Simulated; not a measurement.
Q: Coulomb parameter of the 3d shell of the cobalt ion Co+ in the model configuration [Ar] 3d7 4p1, as a second difference U = [E(n + 0.5) + E(n - 0.5) - 2 E(n)] / (0.5)^2 with all orbitals relaxed. "Bare": the charge of the atom changes with n. "Screened": the 4p shell takes up the change at fixed total charge, which measures U(3d,3d) + U(4p,4p) - 2 U(3d,4p). Method: scalar-relativistic Kohn-Sham, PBEsol, spin-unpolarised, spherical densities, point nucleus; computed with a radial shooting solver on a logarithmic mesh with Libxc functionals. Estimate both.

A: U(bare) = 14.552 eV, U(screened by 4p) = 4.852 eV, against the Slater integral F0(3d,3d) = 24.562 eV with frozen orbitals.

Cost: 5 timed runs behind this needed 0.06 to 0.07 s of wall time each (median 0.07 s), on one thread (processor not recorded).
